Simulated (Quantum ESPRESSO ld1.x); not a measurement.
Rn3+, configuration [Xe] 4f14 5d10 6p3 5f2 (not the ground configuration). Calculated with ld1.x of Quantum ESPRESSO 7.5: scalar-relativistic Kohn-Sham, LDA (Slater exchange, Perdew-Wang correlation), spin-polarised, spherical densities, point nucleus; open shells are filled with parallel spins first.

Normalised radial functions P(r) = r R(r), r in bohr:

r,6d up,7p up,7p down
0.0009583,0.0000,0.0007,0.0007
0.00133,0.0000,0.0012,0.0011
0.001862,0.0000,0.0021,0.0020
0.002584,0.0001,0.0036,0.0034
0.003587,0.0002,0.0061,0.0056
0.00502,0.0004,0.0102,0.0095
0.006969,0.0010,0.0166,0.0155
0.009674,0.0023,0.0264,0.0246
0.01354,0.0054,0.0402,0.0375
0.01879,0.0120,0.0564,0.0526
0.02609,0.0251,0.0703,0.0656
0.0365,0.0495,0.0712,0.0664
0.05067,0.0860,0.0439,0.0410
0.07034,0.1268,-0.0170,-0.0159
0.09844,0.1430,-0.0863,-0.0805
0.1366,0.0876,-0.0920,-0.0858
0.1897,-0.0525,0.0093,0.0087
0.2654,-0.1916,0.1338,0.1247
0.3685,-0.1598,0.0933,0.0869
0.5115,0.0765,-0.1128,-0.1053
0.7158,0.3155,-0.2140,-0.1994
0.9937,0.2721,-0.0059,-0.0047
1.379,-0.0794,0.2974,0.2779
1.93,-0.5103,0.2871,0.2744
2.68,-0.6803,-0.1418,-0.1036
3.72,-0.4955,-0.5491,-0.5048
5.205,-0.1901,-0.4884,-0.5109
7.226,-0.0348,-0.1852,-0.2233
10.03,-0.0023,-0.0276,-0.0392
14.04,0.0000,-0.0011,-0.0020
19.49,0.0000,0.0000,0.0000

6d up (empty): eigenvalue -20.765 eV, 3 radial nodes at r = 0.170, 0.468, 1.30 bohr, <r> = 2.93 bohr, 90 % of the charge inside 4.22 bohr. 7p up (empty): eigenvalue -14.981 eV, 5 radial nodes at r = 0.0650, 0.186, 0.433, 1.000, 2.45 bohr, <r> = 4.37 bohr, 90 % of the charge inside 6.13 bohr. 7p down (empty): eigenvalue -13.903 eV, 5 radial nodes at r = 0.0650, 0.186, 0.433, 0.999, 2.49 bohr, <r> = 4.61 bohr, 90 % of the charge inside 6.46 bohr.

Cost: the run behind this took 1.3 s (wall time) on one thread (processor not recorded).
